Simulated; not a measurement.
Reactions of CH6BNOS, SMILES `OBNCS`.

Computed with an electronic-structure code on PBE0-D4/def2-TZVP structures; ΔE is electronic, products minus reactants. CCSD(T)/CBS adds triple-zeta CCSD(T) − MP2 to the extrapolated MP2 energy (def2 sets, frozen cores). This one scheme is used for every species. DFT in def2-TZVPP. For Ga outer-core shells are correlated without core-valence functions, which leaves a few kJ/mol of doubt a bond. Scalar relativity is left out up to krypton. One conformer a species, not always the lowest.

```
                                              reaction  CCSD(T)/CBS(def2) (kJ/mol)
                          `OBNCS` + H₂ → CH₃SH + `NBO`                         -91
             `OBNCS` + `[SiH3]S` → `[SiH3]SCS` + `NBO`                           ?
      `OBNCS` + `[NH2][AlH2]` → `OB[NH][AlH2]` + `NCS`                          19
             `OBNCS` + `[SiH3]S` → `OBS[SiH3]` + `NCS`                          53
`OBNCS` + `[SiH3][GaH2]` → `O[BH][GaH2]` + `[SiH3]NCS`                           ?
        `OBNCS` + `BC[SiH2]F` → `BNCS` + `BC[SiH](O)F`                         -10
    `OBNCS` + `C[CH2][AlH2]` → `O[BH][AlH2]` + `CCNCS`                           ?
                         `OBNCS` + H–F → `OBF` + `NCS`                         -27
                 `OBNCS` + `BCCl` → `BC(Cl)BO` + `NCS`                          88
```

Task: Fill in the missing values. (Best estimate.)

Result: The calculation gave: `OBNCS` + `[SiH3]S` → `[SiH3]SCS` + `NBO`: -22.9 kJ/mol; `OBNCS` + `[SiH3][GaH2]` → `O[BH][GaH2]` + `[SiH3]NCS`: +112.3 kJ/mol; `OBNCS` + `C[CH2][AlH2]` → `O[BH][AlH2]` + `CCNCS`: +203.2 kJ/mol.

Largest T1 diagnostic: 0.014, for `O[BH][GaH2]`.

Wall times of runs on species here (2 to 14 atoms): PBE0-D4/def2-TZVPP single point (23 runs), 0.05 to 7.5 s each; PBE0-D4/def2-TZVP relaxation (23 runs), 0.15 s to 3 min each; CCSD(T)/def2-TZVPP single point (23 runs), 0.1 s to 7.9 min each; PBE0-D4/def2-TZVP vibrational analysis (19 runs), 0.15 s to 3.5 min each. They ran on 2 to 4 threads of various AMD EPYC, Arm Neoverse and Intel Xeon processors (where recorded). Some hosts were shared, and the program was a development build.
